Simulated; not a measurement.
C₂H₃BClF (`C=C(F)BCl`). Charge 0, multiplicity 1.

| atom | x (Å) | y (Å) | z (Å) |
| --- | --- | --- | --- |
| C1 | 1.143 | -0.609 | 0.255 |
| C2 | -0.164 | -0.356 | 0.279 |
| F3 | -0.971 | -1.168 | 0.983 |
| B4 | -0.788 | 0.836 | -0.471 |
| Cl5 | -2.497 | 1.133 | -0.416 |
| H6 | 1.578 | -1.449 | 0.784 |
| H7 | 1.793 | 0.044 | -0.312 |
| H8 | -0.094 | 1.569 | -1.102 |

Question: What are the harmonic wavenumbers in cm⁻¹ at PBE0-D4/def2-TZVP (finite differences of forces, unscaled)? (Estimate.)

Answer: The calculation gave: 102, 165, 353, 456, 526, 757, 782, 827, 896, 954, 970, 1123, 1344, 1402, 1682, 2671, 3176, 3279.

Question: Is this a minimum?

Answer: Yes, all 18 modes are real.

Question: Give the ideal-gas thermochemistry at 298.15 K and 1 bar (rigid rotor, harmonic oscillator; point group Cs, symmetry number 1).

Answer: Zero-point energy 128.4 kJ/mol; H(298) − E = 145.1 kJ/mol; entropy 316.0 J/(mol·K), of which translation 165.3, rotation 110.8, vibration 40.0; G(298) − E = 50.9 kJ/mol.

Question: And at 400, 500, 600, 800 and 1000 K?

Answer: 
```json
{"T (K)": "400", "H − E (kJ/mol)": "154.4", "S (J/mol/K)": "342.8", "G − E (kJ/mol)": "17.3"}
{"T (K)": "500", "H − E (kJ/mol)": "165.1", "S (J/mol/K)": "366.5", "G − E (kJ/mol)": "-18.1"}
{"T (K)": "600", "H − E (kJ/mol)": "176.9", "S (J/mol/K)": "388.0", "G − E (kJ/mol)": "-55.9"}
{"T (K)": "800", "H − E (kJ/mol)": "203.1", "S (J/mol/K)": "425.6", "G − E (kJ/mol)": "-137.4"}
{"T (K)": "1000", "H − E (kJ/mol)": "231.8", "S (J/mol/K)": "457.5", "G − E (kJ/mol)": "-225.7"}
```

Wall times of runs on this molecule (8 atoms): PBE0-D4/def2-TZVP relaxation, 10 s; PBE0-D4/def2-TZVP vibrational analysis, 55 s. They ran on 2 threads of AMD EPYC 9R45. The hosts were shared, and the program was a development build.
